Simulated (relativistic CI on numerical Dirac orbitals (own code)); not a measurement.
Line list: Electric-dipole lines, Bh LXIX

Calculated at this level of theory: Dirac-Coulomb-Breit CI, separate exchange-only KLI orbitals for each configuration, model QED, unscaled Slater integrals (own radial code, finite nucleus).

Configurations in the expansion (outside the closed core [Ar] 3d10): 4s²4p⁶4d³, 4s²4p⁶4d²4f, 4s²4p⁵4d⁴, 4s4p⁶4d⁴, 4s4p⁶4d³4f, 4s²4p⁶4d4f5s, 4s²4p⁶4d²5s, 4s²4p⁶4d²5p, 4s²4p⁶4d²5d, 4s²4p⁵4d³5s, 4s²4p⁶4d4f², 4s²4p⁶4f³, 4s4p⁶4d4f³, 4s²4p⁶4f²5s, 4s²4p⁶4f²5p, 4s²4p⁶4d5s², 4s²4p⁶4f5s², 4s4p⁶4d4f5s², 4s²4p⁶5s²5p. Double excitations out of closed p, d and f shells are left out; levels of such configurations are missing from the list, as are those of other unlisted configurations, and high levels can miss mixing partners. These lack a partner that the ground configuration has and come out too high: 4s²4p⁶4d²5d, 4s²4p⁵4d³5s.

| λ vac (Å) | Lower | Upper | A (s⁻¹) | E lower (10³ cm⁻¹) | E upper (10³ cm⁻¹) |
| --- | --- | --- | --- | --- | --- |
| 24.163 | 4s²4p⁶4d³ ²D3/2 [1] | 4s²4p⁶4d²4f ²F°5/2 [46] | 1.01e+13 | 0.0 | 4138.6 |
| 24.240 | 4s²4p⁶4d³ ⁴F5/2 [2] | 4s²4p⁶4d²4f ⁴G°5/2 [116] | 5.84e+12 | 978.0 | 5103.4 |
| 24.246 | 4s²4p⁶4d³ ⁴F5/2 [2] | 4s²4p⁶4d²4f ⁴G°7/2 [115] | 3.82e+12 | 978.0 | 5102.3 |
| 24.407 | 4s²4p⁶4d³ ⁴P3/2 [3] | 4s²4p⁶4d²4f ⁴G°5/2 [116] | 3.53e+12 | 1006.3 | 5103.4 |
| 24.483 | 4s²4p⁶4d³ ²D3/2 [1] | 4s²4p⁶4d²4f ²D°3/2 [42] | 6.08e+12 | 0.0 | 4084.5 |
| 24.497 | 4s²4p⁶4d³ ²H9/2 [4] | 4s²4p⁶4d²4f ⁴G°9/2 [118] | 3.58e+12 | 1036.1 | 5118.3 |
| 24.514 | 4s²4p⁶4d³ ²G7/2 [6] | 4s²4p⁶4d²4f ⁴G°9/2 [118] | 4.85e+12 | 1039.0 | 5118.3 |
| 24.611 | 4s²4p⁶4d³ ²G7/2 [6] | 4s²4p⁶4d²4f ⁴G°7/2 [115] | 4.91e+12 | 1039.0 | 5102.3 |
| 24.727 | 4s²4p⁶4d³ ²H9/2 [4] | 4s²4p⁶4d²4f ²I°11/2 [113] | 6.90e+12 | 1036.1 | 5080.2 |
| 24.808 | 4s²4p⁶4d³ ²D5/2 [7] | 4s²4p⁶4d²4f ²D°5/2 [130] | 6.98e+12 | 1171.7 | 5202.7 |
| 24.888 | 4s²4p⁶4d³ ⁴F7/2 [8] | 4s²4p⁶4d²4f ⁴G°9/2 [185] | 3.06e+12 | 2002.2 | 6020.2 |
| 25.086 | 4s²4p⁶4d³ ⁴F9/2 [9] | 4s²4p⁶4d²4f ⁴G°9/2 [185] | 4.05e+12 | 2033.9 | 6020.2 |
| 25.120 | 4s²4p⁶4d³ ⁴F9/2 [9] | 4s²4p⁶4d²4f ²H°11/2 [184] | 3.39e+12 | 2033.9 | 6014.7 |
| 25.436 | 4s²4p⁶4d³ ²F7/2 [14] | 4s²4p⁶4d²4f ²G°9/2 [188] | 5.03e+12 | 2129.0 | 6060.5 |
| 25.457 | 4s²4p⁶4d³ ²H11/2 [13] | 4s²4p⁶4d²4f ²H°11/2 [184] | 3.63e+12 | 2086.5 | 6014.7 |
| 25.586 | 4s²4p⁶4d³ ²H11/2 [13] | 4s²4p⁶4d²4f ²I°13/2 [183] | 4.42e+12 | 2086.5 | 5994.8 |
| 25.628 | 4s²4p⁶4d³ ²H9/2 [4] | 4s²4p⁶4d²4f ²G°9/2 [105] | 3.23e+12 | 1036.1 | 4938.0 |
| 26.757 | 4s²4p⁶4d³ ²H11/2 [13] | 4s²4p⁵4d⁴ ²G°9/2 [179] | 4.64e+12 | 2086.5 | 5823.9 |
| 26.882 | 4s²4p⁶4d³ ⁴F9/2 [9] | 4s²4p⁵4d⁴ ⁴D°7/2 [176] | 3.84e+12 | 2033.9 | 5753.8 |
| 27.234 | 4s²4p⁶4d³ ²H9/2 [4] | 4s²4p⁵4d⁴ ²F°7/2 [92] | 2.21e+12 | 1036.1 | 4707.9 |

Terms are leading LS components. Brackets give the number of a level in order of energy, since labels repeat. The list gives strong lines, with weight on those to low levels, without lines whose two gauges differ by over a factor of 2.5, among the lowest 200 of 2172 levels, so that lines to higher ones, which can be the strongest, are missing. Levels whose partners in the same complex of configurations lie outside the list can be far off, and so can their lines. Rates are taken at the computed energies, electric ones in the length gauge.

At this charge energies of transitions that change n are usually good to better than 1 %, and those within a shell (Δn = 0) to a few per cent.

LS names give the leading component of a level, which can be under half, so a name can repeat, a term be missing and a line seem to break the LS rules.

Time and hardware: the calculation behind this took 1.2 s of wall time on one thread of Intel Xeon 6975P-C (Granite Rapids). The host was shared with other jobs.
